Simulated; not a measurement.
Species: the thorium ion Th79+. Configuration: [Ne] 3s1.

All-electron calculation, scalar-relativistic Kohn-Sham, PBEsol, spin-unpolarised, spherical densities, point nucleus. Program: a radial shooting solver on a logarithmic mesh with Libxc functionals.

Energy parts (eV):
| part | energy |
|---|---|
| total | -479642.71 |
| kinetic | 590368.59 |
| electron-nucleus | -1095656.61 |
| Hartree | 30451.78 |
| exchange-correlation | -4806.47 |

Orbitals (lengths in bohr, moments of r in powers of bohr; r(max) is where P^2 peaks; r(90%) holds 90 % of the orbital's charge):
[
 {"orbital": "1s", "occ.": "2", "eigenvalue (eV)": "-117933.0", "r(max)": "0.008436", "<r>": "0.01408", "<r^4>": "2.184e-07", "r(90%)": "0.0260"},
 {"orbital": "2s", "occ.": "2", "eigenvalue (eV)": "-27884.82", "r(max)": "0.04958", "<r>": "0.05844", "<r^4>": "0.00002847", "r(90%)": "0.0910"},
 {"orbital": "2p", "occ.": "6", "eigenvalue (eV)": "-24590.20", "r(max)": "0.04201", "<r>": "0.05393", "<r^4>": "0.00002479", "r(90%)": "0.0879"},
 {"orbital": "3s", "occ.": "1", "eigenvalue (eV)": "-11475.83", "r(max)": "0.1340", "<r>": "0.1410", "<r^4>": "0.0007573", "r(90%)": "0.205"}
]

The highest occupied level is 3s at -11475.8 eV. The density falls to 0.001 e/bohr^3 at r = 0.40 bohr.

Time and hardware: the calculation behind this needed 0.06 s on one thread (processor not recorded).
